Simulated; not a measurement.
Results of a calculation; reference values are marked as such.
Be III, configuration [He] (the NIST ground configuration).

Level of theory: Dirac Kohn-Sham, LDA (Slater exchange, Perdew-Wang correlation), spin-unpolarised, spherical densities, point nucleus (a radial shooting solver on a logarithmic mesh with Libxc functionals).

Energy parts (Ry):
part                     energy
total                 -26.89313
kinetic                26.70433
electron-nucleus      -58.42081
Hartree                 8.98667
exchange-correlation   -4.16331

Orbitals (lengths in bohr, moments of r in powers of bohr; <r^-3> diverges for s and p1/2; r(90%) holds 90 % of the orbital's charge):
orbital  occ.  eigenvalue (Ry)  r(90%)  <r^-3>   <r^2>
1s1/2       2         -9.61388   0.758       -  0.2404

The highest occupied level is 1s1/2 at -130.80 eV. For comparison, the ionisation energy in NIST's Atomic Spectra Database is 153.90 eV (theoretical). In exact Kohn-Sham theory the highest level is minus the ionisation energy, but local and semilocal functionals leave it too shallow, through self-interaction and a potential that decays too fast; potentials with the right tail come closer. Summed over all electrons, <r^2> = 0.4808 bohr^2, which gives a Langevin (diamagnetic) susceptibility term of -0.381 x 10^-6 cm^3/mol. The density falls to 0.001 e/bohr^3 at r = 1.48 bohr.

Cost: the run behind this took 0.02 s (wall time) on one thread (processor not recorded).
